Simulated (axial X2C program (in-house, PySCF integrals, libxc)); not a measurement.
## Photoelectron levels of CaAt⁻ by EOM-IP-CCSD

Computed with an in-house all-electron X2C program for linear molecules (integrals from PySCF): two-component X2C with atomic mean-field Coulomb and Gaunt terms, Gaussian nuclei, basis At dyall-acv3z, Ca dyall-acv3z with contracted cores.

R = 3.403 Å (1.090 times 3.122 Å, the PBE0 minimum at charge -1 for the lowest determinant).

Vertical detachment energies of CaAt⁻ to the states of CaAt:

| Ω of CaAt | vertical detachment energy (eV) | above lowest (cm⁻¹) | ionised spinor | one-hole weight |
| --- | --- | --- | --- | --- |
| 1/2 | 1.687 | 0 | 70% Ca sσ, 16% Ca pσ, 7% At pσ | 0.94 |
| 3/2 | 3.915 | 17970 | 89% At pπ | 0.87 |
| 1/2 | 4.376 | 21695 | 49% At pσ, 35% At pπ, 7% Ca sσ | 0.61 |

This point took 9 s on 1 thread of Intel(R) Xeon(R) Platinum 8488C (Sapphire Rapids), with other jobs on the host.

Reference electrons by ω block (each with its −ω partner): 1/2: 32, 3/2: 15, 5/2: 5, 7/2: 1. 10 electrons of CaAt⁻ correlated (inner shells frozen), 94 natural virtual spinors (a truncated set); levels can be off by some tenths of an eV. Roots sought by Ω: (1/2: 4, 3/2: 3, 5/2: 1); the list ends where they run out and leaves out roots under 60 % one-particle weight. The solver can skip a root, and states that need a further excitation, which the method places far too high, are missing though they may lie low or lowest. T1 of the reference 0.015 (Lee–Taylor). Number of frozen shells: At 5 s, 4 p, 3 d, 1 f; Ca 3 s, 2 p. Large amplitudes in the reference (orbital relaxation or multireference character) lower the reliability. Left out with split weight: Ω = 1/2 at 4.25 eV (0.32).
